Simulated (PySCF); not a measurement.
Nonlinear optical response: 5-fluorovaleronitrile, C$_{5}$H$_{8}$FN

Geometry:
```json
{"atom": "N1", "x (Å)": "2.467", "y (Å)": "1.685", "z (Å)": "1.430"}
{"atom": "C2", "x (Å)": "2.113", "y (Å)": "0.682", "z (Å)": "0.972"}
{"atom": "C3", "x (Å)": "1.628", "y (Å)": "-0.560", "z (Å)": "0.380"}
{"atom": "C4", "x (Å)": "0.340", "y (Å)": "-0.372", "z (Å)": "-0.424"}
{"atom": "C5", "x (Å)": "-0.830", "y (Å)": "0.125", "z (Å)": "0.411"}
{"atom": "C6", "x (Å)": "-2.107", "y (Å)": "0.247", "z (Å)": "-0.385"}
{"atom": "F7", "x (Å)": "-2.461", "y (Å)": "-0.977", "z (Å)": "-0.906"}
{"atom": "H8", "x (Å)": "2.427", "y (Å)": "-0.969", "z (Å)": "-0.259"}
{"atom": "H9", "x (Å)": "1.472", "y (Å)": "-1.287", "z (Å)": "1.194"}
{"atom": "H10", "x (Å)": "0.074", "y (Å)": "-1.337", "z (Å)": "-0.881"}
{"atom": "H11", "x (Å)": "0.530", "y (Å)": "0.328", "z (Å)": "-1.256"}
{"atom": "H12", "x (Å)": "-1.005", "y (Å)": "-0.564", "z (Å)": "1.256"}
{"atom": "H13", "x (Å)": "-0.598", "y (Å)": "1.109", "z (Å)": "0.853"}
{"atom": "H14", "x (Å)": "-1.983", "y (Å)": "0.954", "z (Å)": "-1.224"}
{"atom": "H15", "x (Å)": "-2.934", "y (Å)": "0.607", "z (Å)": "0.250"}
```

Level of theory: quadratic response CAM-B3LYP/aug-cc-pVDZ first hyperpolarisability, Taylor convention, gas phase in PySCF 2.14.0. Geometry: PBE0-D3(BJ)/def2-SVP.

Task: What is the first hyperpolarisability, and how does it disperse?

Result: In au, Taylor convention; the vector part is βᵢ = ⅓ Σⱼ (βᵢⱼⱼ + βⱼᵢⱼ + βⱼⱼᵢ); β∥ is 3/5 of the vector part along the dipole, the dipole points from − to +:
| process | λ (nm) | β vector norm | β∥ | β HRS | depolarisation ratio |
| --- | --- | --- | --- | --- | --- |
| static β(0;0,0) | ∞ | 89.6 | 53.7 | 35.0 | 6.26 |
| second harmonic β(−2ω;ω,ω) | 1907 | 91.4 | 54.8 | 35.7 | 6.24 |
| Pockels β(−ω;ω,0) | 1907 | 90.2 | 54.0 | – | – |
| second harmonic β(−2ω;ω,ω) | 1064 | 95.5 | 57.2 | 37.4 | 6.18 |
| Pockels β(−ω;ω,0) | 1064 | 91.5 | 54.8 | – | – |

Task: Which lowest excitations, dipole and polarisabilities go with it?

Result: S1 7.60 eV (f = 0.000); S2 7.93 eV (f = 0.005); S3 7.95 eV (f = 0.001); dipole 2.33 D; isotropic α 65.9 au static, 66.1 au at 1907 nm, 66.4 au at 1064 nm, 66.5 au at 953.5 nm, 67.7 au at 532 nm.

Timing: the PySCF run behind this (15 atoms in its input) took 48 s on one thread of Arm Neoverse V2, with a peak memory of 0.88 GiB. The host was shared with other jobs, which can slow a run.
